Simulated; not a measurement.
Results of a calculation; reference values are marked as such.
Polarisability of the boron ion B+, [He] 2s2, at imaginary frequency. Code: a radial shooting solver on a logarithmic mesh with Libxc functionals. Model: non-relativistic Kohn-Sham, PBE, spin-unpolarised, spherical densities, point nucleus. Response by self-consistent Sternheimer equations with the Hartree and adiabatic LDA kernel.

| w (hartree) | alpha1(iw) (bohr^3) | alpha2(iw) (bohr^5) |
|---|---|---|
| 0.00266 | 10.54 | 29.23 |
| 0.0143 | 10.52 | 29.22 |
| 0.0360 | 10.42 | 29.15 |
| 0.0697 | 10.09 | 28.93 |
| 0.118 | 9.342 | 28.38 |
| 0.186 | 8.016 | 27.21 |
| 0.280 | 6.187 | 25.02 |
| 0.413 | 4.245 | 21.45 |
| 0.605 | 2.619 | 16.54 |
| 0.892 | 1.479 | 11.06 |
| 1.35 | 0.7695 | 6.263 |
| 2.12 | 0.3635 | 2.941 |
| 3.59 | 0.1506 | 1.109 |
| 6.94 | 0.05101 | 0.3090 |
| 17.5 | 0.01069 | 0.04976 |

Static values: alpha1 = 10.54 bohr^3 (1.562 angstrom^3; uncoupled 19.60), alpha2 = 29.23 bohr^5, alpha3 = 181.1 bohr^7. C6 = 28.43, C8 = 532.4, triple-dipole C9 = 220.8 atomic units. One-pole (London) frequency 4 C6 / (3 alpha1^2) = 0.341 hartree, against 0.717 for minus the highest occupied eigenvalue.

The calculation behind this took 0.17 s of wall time on one thread (processor not recorded).
